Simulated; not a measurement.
Db+, configuration [Rn] 5f14 6d2 7s2 (the NIST ground configuration).

Calculated with a radial shooting solver on a logarithmic mesh with Libxc functionals: Dirac Kohn-Sham, PBEsol, spin-unpolarised, spherical densities, point nucleus; open shells fill j = l - 1/2 first.

Energy parts (Ry):
total: -79567.2351
kinetic: 107770.5993
electron-nucleus: -215021.0741
Hartree: 28901.2367
exchange-correlation: -1217.9970

Orbitals (lengths in bohr, moments of r in powers of bohr):
orbital  occ.  eigenvalue (Ry)      <r>       <r^4>
1s1/2       2        -11890.08  0.01100   9.209e-08
2s1/2       2        -2343.135  0.04530  0.00001158
2p1/2       2        -2266.296  0.03590   6.333e-06
2p3/2       4        -1708.473  0.04810  0.00001577
3s1/2       2        -615.7917   0.1192   0.0004142
3p1/2       2        -581.3858   0.1111   0.0003429
3p3/2       4        -448.4604   0.1329   0.0006630
3d3/2       4        -397.9555   0.1136   0.0004050
3d5/2       6        -373.5743   0.1198   0.0004825
4s1/2       2        -169.2163   0.2564    0.007933
4p1/2       2        -153.2478   0.2531    0.007833
4p3/2       4        -116.3732   0.2938     0.01393
4d3/2       4        -92.31830   0.2862     0.01358
4d5/2       6        -86.00873   0.2975     0.01570
4f5/2       6        -54.31753   0.2782     0.01375
4f7/2       8        -52.51552   0.2835     0.01472
5s1/2       2        -41.02148   0.5149      0.1228
5p1/2       2        -34.27099   0.5281      0.1392
5p3/2       4        -24.28195   0.6120      0.2512
5d3/2       4        -14.69634   0.6599      0.3642
5d5/2       6        -13.24731   0.6874      0.4297
6s1/2       2         -6.76457    1.110       2.713
6p1/2       2         -4.63696    1.219       4.122
6p3/2       4         -2.95895    1.486       9.330
5f5/2       6         -2.43192   0.8886       1.704
5f7/2       8         -2.18699   0.9152       1.963
7s1/2       2         -0.97677    2.903       133.2
6d3/2       2         -0.82491    2.213       58.86
6d5/2       0         -0.72748    2.378       79.08

The highest occupied level is 6d3/2 at -11.223 eV. For comparison, the ionisation energy in NIST's Atomic Spectra Database is 14 eV (theoretical). In exact Kohn-Sham theory the highest level is minus the ionisation energy, but local and semilocal functionals leave it too shallow, through self-interaction and a potential that decays too fast; potentials with the right tail come closer. Summed over all electrons, <r^2> = 71.47 bohr^2, which gives a Langevin (diamagnetic) susceptibility term of -56.6 x 10^-6 cm^3/mol. The density falls to 0.001 e/bohr^3 at r = 4.49 bohr.

Beside tabulated values, note that spin-unpolarised runs miss the spin-polarisation part of the exchange energy of open shells.

Time and hardware: the calculation behind this took 0.33 s (wall time) on one thread (processor not recorded).
